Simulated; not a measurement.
Reaction (ligand exchange at a B–C bond): `BC1(O)CC1` + `O[SiH2]F` → `BO[SiH2]F` + `OC1CC1`

Program: an electronic-structure code. Geometries: PBE0-D4/def2-TZVP. ΔE: electronic, gas phase. CBS: MP2 limit from def2 TZ/QZ plus the TZ coupled-cluster correction, frozen cores. DFT in def2-TZVPP. Each species was taken in one conformer, which may not be the lowest.

CCSD(T)/CBS gives -24.7 kcal/mol.

Question: Another level gave -26.4 kcal/mol. Which?
A. PBE/def2-TZVPP
B. SCS-MP2/def2-TZVPP
C. r2SCAN/def2-TZVPP
D. CCSD(T)/def2-TZVPP

Answer: B. SCS-MP2/def2-TZVPP -26.4, r2SCAN -22.6, CCSD(T)/def2-TZVPP -25.1, PBE -20.8 kcal/mol.

Largest T1 diagnostic among the species: 0.013.

In def2-TZVPP, CCSD(T) changes the Hartree–Fock value by +11.8 kcal/mol (the triples alone add +2.2 kcal/mol) and MP2 changes it by +13.4 kcal/mol. The D4 term adds +0.9 kcal/mol with B3LYP and +0.5 kcal/mol with PBE0; it sums over pairs of atoms, weighted by their polarisabilities, and B3LYP, whose exchange is more repulsive, gets the larger term. From PBE to PBE0 (25 % exact exchange), in def2-TZVPP and without D4, ΔE moves by −2.3 kcal/mol.

B3LYP here is the variant with VWN-RPA as its local correlation; programs differ in this.

CCSD(T)/CBS has its own doubt, a few kJ/mol and more with outer-core shells, so smaller differences from it don't rank the levels.

Wall times of runs on species here (6 to 12 atoms): PBE0-D4/def2-TZVPP single point (4 runs), 1.1 to 2.7 s each; PBE0-D4/def2-TZVP vibrational analysis (3 runs), 38 to 83 s each. They ran on 2 to 4 threads of Arm Neoverse V1 or Intel Xeon Platinum 8488C (where recorded). Some hosts were shared, and the program was a development build.
